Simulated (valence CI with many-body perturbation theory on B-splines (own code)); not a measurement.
Which ion has this spectrum?

A relativistic CI+MBPT calculation for an atom or ion with 65 electrons gives these levels (cm⁻¹):

| J | Parity | E | g |
| --- | --- | --- | --- |
| 3/2 | odd | 0 | 1.34 |
| 3/2 | even | 1207257 | 0.79 |
| 3/2 | odd | 1437336 | 1.46 |
| 5/2 | odd | 1470351 | 1.20 |
| 5/2 | even | 1508263 | 1.20 |
| 1/2 | odd | 1515100 | 0.66 |
| 5/2 | even | 2233382 | 1.47 |
| 1/2 | even | 2329898 | 2.04 |
| 3/2 | even | 2337293 | 1.19 |

The energies are calculated, and their last digits are not significant.

Which is it?
A. Bh42+
B. Db40+
C. Lr38+
D. Sg41+

D. Sg41+, ground level (5s^2 5p1/2^2 5p3/2) J=3/2.

A run of the calculation behind this took 2.2 min of wall time on one thread of Arm Neoverse V1. The host was shared with other jobs, which can slow a run.
